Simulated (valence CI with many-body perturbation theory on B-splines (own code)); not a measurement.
## Ts68+: magnetic and hyperfine properties of the levels

Computed by relativistic CI+MBPT: three valence electrons over a frozen Dirac-Fock core [Kr] 4d10, a basis of 7 s, 7 p, 7 d, 7 f, 4 g, 2 h functions for each j, with the one-electron correlation potential Σ1 (screened to all orders), the two-electron term Σ2, the three-electron term Σ3, Breit, model QED; selected single and double excitations, second order for the rest, scaled by the run's own slope (own B-spline code, finite nucleus).

No measured spectrum was set against this ion. As an estimate, large intervals hold to a few tenths of a per cent, small ones and those within an open d or f shell to about a per cent. The list stops below the first excitations out of the core. Only levels of the ground parity were solved; by the run's estimate the other parity begins above the list, which can be wrong where configurations are misplaced. The start configuration was taken from a lighter ion of the sequence.

A/g_I is the dipole constant over the nuclear g factor μ/I (μ in nuclear magnetons, uniformly magnetised nucleus), B/Q the quadrupole constant per barn. Both hold the static response of the core; the bare values leave it out. Large factors of s and p1/2 electrons are usually good to 5 to 10 %; those of open d and f shells near neutrality can be off by tens of per cent, and small factors of p3/2, d and f electrons come from cancelling terms and can be off by a factor of two or in sign, in half-filled shells by more. B is blank for J = 1/2, where it vanishes, and for nearly pure S terms. Energies count from the lowest level.

Levels are named by their leading jj configuration (3d3/2^4 stands for four electrons in 3d with j = 3/2), which in mixed levels can hold well under half, so a name can repeat and another be missing. Letters in brackets count levels of one name in rising energy.

| Level | E (cm⁻¹) | g | A/g_I (MHz) | A/g_I bare | B/Q (MHz/b) | B/Q bare |
| --- | --- | --- | --- | --- | --- | --- |
| (4f5/2^3) J=9/2 | 0 | 0.823 | 35400 | 35300 | 2290 | 2060 |
| (4f5/2^3) J=3/2 | 89190 | 0.819 | 35500 | 35400 | -1220 | -1080 |
| (4f5/2^3) J=5/2 | 148310 | 0.820 | 35500 | 35400 | 1380 | 1250 |
| (4f5/2^2 4f7/2) J=11/2 [a] | 436990 | 0.975 | 26300 | 27200 | 11900 | 10100 |
| (4f5/2^2 4f7/2) J=9/2 [a] | 480080 | 0.980 | 26400 | 27500 | -11100 | -9880 |
| (4f5/2^2 4f7/2) J=13/2 | 514640 | 0.982 | 26200 | 27300 | 45100 | 39400 |
| (4f5/2^2 4f7/2) J=5/2 [a] | 517070 | 1.001 | 24400 | 25400 | -24500 | -21700 |
| (4f5/2^2 4f7/2) J=7/2 [a] | 520220 | 0.974 | 26700 | 27700 | -28100 | -24800 |
| (4f5/2^2 4f7/2) J=3/2 [a] | 520760 | 1.216 | 12300 | 14900 | -15300 | -13900 |
| (4f5/2^2 4f7/2) J=15/2 | 552940 | 0.994 | 25800 | 27000 | 76300 | 66600 |
| (4f5/2^2 4f7/2) J=7/2 [b] | 564680 | 1.063 | 20600 | 22000 | 11200 | 9330 |
| (4f5/2^2 4f7/2) J=5/2 [b] | 585550 | 1.064 | 21300 | 22900 | 29100 | 25900 |
| (4f5/2^2 4f7/2) J=1/2 | 586250 | 0.201 | 76900 | 74000 |  |  |
| (4f5/2^2 4f7/2) J=3/2 [b] | 586920 | 1.024 | 24200 | 25600 | 9260 | 8420 |
| (4f5/2^2 4f7/2) J=11/2 [b] | 588390 | 1.021 | 23700 | 24900 | 29400 | 25000 |
| (4f5/2^2 4f7/2) J=9/2 [b] | 628580 | 1.039 | 22500 | 23800 | 34800 | 30200 |
| (4f5/2^2 4f7/2) J=7/2 [c] | 770390 | 1.154 | 16100 | 18400 | 73800 | 64600 |
| (4f5/2 4f7/2^2) J=13/2 [a] | 905270 | 1.058 | 20800 | 22100 | 24700 | 21200 |
| (4f5/2 4f7/2^2) J=9/2 [a] | 953980 | 1.061 | 21400 | 23000 | -17800 | -15400 |
| (4f5/2 4f7/2^2) J=15/2 | 965370 | 1.067 | 20800 | 22300 | 51200 | 44300 |
| (4f5/2 4f7/2^2) J=11/2 [a] | 966530 | 1.097 | 18400 | 20000 | 3360 | 2250 |
| (4f5/2 4f7/2^2) J=7/2 [a] | 970780 | 1.073 | 19900 | 21300 | -27500 | -24100 |
| (4f5/2 4f7/2^2) J=3/2 [a] | 983890 | 1.296 | 5590 | 8150 | -4990 | -4100 |
| (4f5/2 4f7/2^2) J=9/2 [b] | 1010100 | 1.116 | 17000 | 18500 | 16600 | 14200 |
| (4f5/2 4f7/2^2) J=5/2 [a] | 1010900 | 1.159 | 15000 | 17100 | -30400 | -26800 |
| (4f5/2 4f7/2^2) J=1/2 | 1033100 | 0.435 | 60200 | 58000 |  |  |
| (4f5/2 4f7/2^2) J=11/2 [b] | 1034300 | 1.064 | 21300 | 22900 | 9850 | 8540 |
| (4f5/2 4f7/2^2) J=13/2 [b] | 1036600 | 1.040 | 22500 | 23900 | 36600 | 32400 |
| (4f5/2 4f7/2^2) J=17/2 | 1045600 | 1.046 | 21900 | 23300 | 96000 | 84000 |
| (4f5/2 4f7/2^2) J=3/2 [b] | 1059100 | 0.992 | 25500 | 26500 | 24200 | 20800 |
| (4f5/2 4f7/2^2) J=5/2 [b] | 1073300 | 0.955 | 28500 | 29600 | -2300 | -1600 |
| (4f5/2 4f7/2^2) J=7/2 [b] | 1087000 | 1.230 | 8810 | 10700 | 60600 | 52800 |
| (4f5/2 4f7/2^2) J=9/2 [c] | 1124300 | 1.043 | 22800 | 24400 | 17000 | 15200 |
| (4f5/2 4f7/2^2) J=7/2 [c] | 1160100 | 1.019 | 24800 | 26400 | 19600 | 17200 |
| (4f5/2 4f7/2^2) J=5/2 [c] | 1270000 | 0.921 | 31300 | 32300 | 64100 | 56100 |
| (4f7/2^3) J=15/2 | 1396700 | 1.110 | 17200 | 18700 | 38600 | 33400 |
| (4f7/2^3) J=9/2 | 1441000 | 1.122 | 16800 | 18500 | -20500 | -17700 |
| (4f7/2^3) J=11/2 | 1470700 | 1.123 | 16800 | 18500 | 6500 | 5680 |
| (4f7/2^3) J=3/2 | 1479100 | 1.112 | 17100 | 18600 | -28900 | -25000 |
| (4f7/2^3) J=5/2 | 1567800 | 1.080 | 18400 | 19500 | 47700 | 41200 |

Time and hardware: the run behind this needed 36 s (wall time) on one thread of Intel Xeon at 2.3 GHz. The host was shared with other jobs.
